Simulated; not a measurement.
The dubnium ion Db0.8+, 104.2 electrons, occupied as [Rn] 5f14 6d3 7s1.2 (fractional occupations, a model configuration). Calculated with a radial shooting solver on a logarithmic mesh with Libxc functionals: Dirac Kohn-Sham, PBE, spin-unpolarised, spherical densities, finite nucleus; open shells are shared between the two j in proportion to 2j + 1; Fermi nuclear charge, rms radius 5.96 fm (estimated from 0.836 A^(1/3) + 0.57 fm).

Radial electron density D(r) = 4 pi r^2 rho(r):

r (bohr)  D(r) (e/bohr)
0.001446          72.35
0.001684          83.89
0.001976          97.12
0.002319          111.2
0.002699          125.0
0.003168          139.3
0.003688          152.1
0.004328          163.8
0.005078          172.7
0.005912          177.7
0.006938          178.7
0.008142          175.5
0.009478          169.3
0.01112           161.3
0.01305           154.7
0.0152            152.7
0.01783           157.4
0.02093           169.8
0.02436           185.9
0.02859           201.8
0.03355           209.7
0.03906           205.6
0.04583           191.3
0.05379           176.3
0.06262           172.6
0.07348           184.4
0.08554           202.4
0.1004            210.1
0.1178            193.6
0.1371            163.9
0.1609            142.3
0.1889            145.4
0.2199            158.6
0.258             155.5
0.3028            125.0
0.3525            88.28
0.4136            64.98
0.4854            60.57
0.5651            60.77
0.6632            54.84
0.7782            43.54
0.906             32.80
1.063             23.83
1.248             16.86
1.452             11.51
1.704             7.243
1.984             4.534
2.329             2.819
2.733             1.804
3.181             1.156
3.733            0.6571
4.381            0.3191
5.1              0.1343
5.985           0.04313
7.023           0.01054
8.176          0.002073
9.595         0.0002682

D(r) has 5 maxima, at r = 0.00667, 0.0344, 0.0980, 0.234, 0.539 bohr, and minima at 0.0148, 0.0602, 0.170, 0.478 bohr, inside which lie 2.16, 10.65, 30.33, 63.89 electrons.

Timing: the calculation behind this took 0.27 s of wall time on one thread (processor not recorded).
